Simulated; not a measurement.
The numbers below are computed, except where a source is named.
Dynamic dipole polarisability and lines of the radon ion Rn6+, [Hg]. Level of theory: scalar-relativistic Kohn-Sham, exchange-only LDA, spin-unpolarised, spherical densities, finite nucleus; Fermi nuclear charge, rms radius of each element as measured or else 0.836 A^(1/3) + 0.57 fm (a radial shooting solver on a logarithmic mesh with Libxc functionals). Time-dependent linear response with the Hartree and adiabatic exchange-only LDA kernel, continuum included through the Sternheimer equations, no spin-orbit coupling, so fine structure and intercombination lines are absent. Lines are the poles of the dipole polarisability below minus the highest occupied eigenvalue, found on a grid refined at the orbital gaps; the lowest seven at most are given, and weak or close lines can be missed. The first line takes the name of the lowest orbital gap if no other gap lies below it; otherwise a line is named after a gap within 0.6 % of it, if that gap stands alone.

| photon energy (eV) | alpha (bohr^3) |
|---|---|
| 0 | 4.580 |
| 4.144 | 4.695 |
| 9.669 | 5.335 |
| 15.194 | 7.546 |
| 20.719 | 53.38 |
| 26.244 | -3.281 |
| 31.770 | 0.01929 |
| 37.295 | 1.286 |
| 42.820 | 2.481 |
| 48.345 | 8.642 |
| 53.870 | -0.2118 |
| 59.395 | 1.753 |
| 64.920 | 2.828 |
| 70.445 | 4.706 |
| 75.971 | 2104 |
| 81.496 | -5.936 |

Lines (eV, oscillator strength): 21.304 (58.20 nm, 6s-6p), f = 1.71; 49.676 (24.96 nm, unassigned), f = 1.26; 50.881 (24.37 nm, 6s-7p), f = 0.00998; 63.502 (19.52 nm, 6s-8p), f = 0.0668; 69.989 (17.71 nm, 6s-9p), f = 0.101; 75.977 (16.32 nm, unassigned), f = 2.85; 78.010 (15.89 nm, unassigned), f = 0.0730. Higher lines, where found, are left out when the end of the mesh affects them. Those listed give 78 % of the static polarisability (sum of f/w^2). Orbital energy gaps for comparison: 6s-6p 18.812 eV; 5d-6p 48.370 eV; 6s-7p 50.831 eV; 6s-8p 63.556 eV; 5d-5f 67.882 eV. At laser wavelengths: 1550 nm 4.584, 1064 nm 4.588, 780 nm 4.596, 532 nm 4.615, 355 nm 4.661, 266 nm 4.727, 193 nm 4.872 bohr^3.

The run behind this needed 16 s of wall time on one thread (processor not recorded).
